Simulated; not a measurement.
The berkelium ion Bk+, 96 electrons, occupied as [Hg] 5f9 6p5.5 7s1 7p0.5 (fractional occupations, a model configuration). Calculated with a radial shooting solver on a logarithmic mesh with Libxc functionals: scalar-relativistic Kohn-Sham, PBEsol, spin-polarised, spherical densities, finite nucleus; open shells are filled with parallel spins first (spin-orbit coupling, left out, can overturn this in heavy ions); Fermi nuclear charge, rms radius 5.82 fm (estimated from 0.836 A^(1/3) + 0.57 fm).

Local quantities along the radius. ELF = 1/(1 + alpha^2) is the electron localisation function; alpha = (tau - tau_W)/tau_unif compares the Pauli kinetic energy density with that of the uniform gas (summed over spins). tau is taken from the large components.

r (bohr),ELF,alpha
0.0008415,1.000,0.01858
0.0009876,1.000,0.02011
0.001168,1.000,0.02208
0.001371,0.999,0.02442
0.001622,0.999,0.02753
0.001903,0.999,0.03133
0.002233,0.999,0.03627
0.002642,0.998,0.04318
0.0031,0.997,0.05216
0.003638,0.996,0.06461
0.004304,0.993,0.08343
0.00505,0.988,0.1099
0.005927,0.978,0.1500
0.007011,0.955,0.2160
0.008228,0.909,0.3163
0.009733,0.810,0.4840
0.01142,0.656,0.7248
0.0134,0.483,1.035
0.01586,0.362,1.329
0.01861,0.338,1.399
0.02183,0.405,1.212
0.02583,0.546,0.9126
0.03031,0.675,0.6945
0.03557,0.741,0.5910
0.04208,0.728,0.6120
0.04938,0.621,0.7810
0.05841,0.443,1.121
0.06854,0.351,1.361
0.08044,0.414,1.190
0.09515,0.588,0.8362
0.1117,0.696,0.6615
0.131,0.666,0.7077
0.155,0.470,1.062
0.1819,0.317,1.467
0.2152,0.418,1.180
0.2525,0.632,0.7629
0.2963,0.715,0.6315
0.3505,0.630,0.7670
0.4114,0.405,1.211
0.4827,0.301,1.525
0.5711,0.476,1.050
0.6701,0.632,0.7626
0.7864,0.605,0.8073
0.9303,0.491,1.018
1.092,0.434,1.141
1.291,0.472,1.058
1.515,0.519,0.9633
1.778,0.488,1.024
2.104,0.351,1.360
2.469,0.201,1.992
2.897,0.147,2.412
3.427,0.223,1.866
4.022,0.390,1.252
4.72,0.451,1.103
5.583,0.326,1.437
6.552,0.154,2.340
7.75,0.048,4.478
9.095,0.011,9.524
10.67,0.002,24.65
12.63,0.000,88.47

On this mesh the ELF has minima near r = 0.019, 0.069, 0.18, 0.48, 1.1, 2.9 bohr, which separate the shells, and maxima near 0.036 (0.74), 0.11 (0.70), 0.30 (0.71), 0.67 (0.63), 1.5 (0.52), 4.7 (0.45).

The run behind this took 0.52 s of wall time on one thread (processor not recorded).
